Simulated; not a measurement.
Trial structure: C2H8F2Si2 (intended: SMILES C[Si](C)(F)[SiH2]F), torsions set: F4-Si2-Si5-F6 = -60 deg, H7-C1-Si2-Si5 = 60 deg, Si5-Si2-C3-H10 = 60 deg.

```xyz
14

C     -1.1295     1.4528     0.0380
Si    -0.0479     0.0475    -0.5439
C     -0.8869    -1.5788    -0.1771
F      0.2120     0.1860    -2.2040
Si     1.9093     0.1281     0.5263
F      2.8871    -1.1415     0.0022
H     -0.6282     2.4185    -0.1778
H     -2.1028     1.4141    -0.4927
H     -1.2996     1.3601     1.1303
H     -1.0574    -1.6684     0.9153
H     -1.8600    -1.6204    -0.7081
H     -0.2418    -2.4131    -0.5209
H      2.5695     1.4102     0.2397
H      1.6762     0.0050     1.9727
```
Charge 0, spin multiplicity 1.

Question: Describe the outcome of relaxing it with PBE0/def2-TZVP, restricted.

Answer: After 11 energy evaluations the energy has fallen by 7.71 kcal/mol and the intended bonds are there. The end point (C1): minimum. The set torsions now read -72, 58, 63°.

Final geometry:
Distances (Å): C1–Si2 1.864, C1–H7 1.092, C1–H8 1.094, C1–H9 1.094, Si2–C3 1.862, Si2–F4 1.614, Si2–Si5 2.358, C3–H10 1.094, C3–H11 1.094, C3–H12 1.092, Si5–F6 1.610, Si5–H13 1.487, Si5–H14 1.490; angles (°): Si2–C1–H7 111.5, Si2–C1–H8 110.3, Si2–C1–H9 110.9, H7–C1–H8 108.0, H7–C1–H9 108.1, H8–C1–H9 108.0, C1–Si2–C3 112.1, C1–Si2–F4 107.6, C1–Si2–Si5 110.2, C3–Si2–F4 107.8, C3–Si2–Si5 111.4, F4–Si2–Si5 107.5, Si2–C3–H10 110.7, Si2–C3–H11 110.5, Si2–C3–H12 111.1, H10–C3–H11 108.1, H10–C3–H12 108.0, H11–C3–H12 108.3, Si2–Si5–F6 110.2, Si2–Si5–H13 112.6, Si2–Si5–H14 110.9, F6–Si5–H13 107.6, F6–Si5–H14 107.2, H13–Si5–H14 108.1.

Another start of this set ends 0.22 kcal/mol lower at this level (same bonds; that end against this one: another conformation, C–Si–Si–F torsions 63° against 46/171°; Cs). Bonds are judged by distance (1.2 times the sum of covalent radii, 1.32 for bridging hydrogen, 1.5 where pieces are held stiffly; atoms across a flat four-ring of two O, N, S or halogen bridges, and doubly bridged s-block atoms, are not joined).
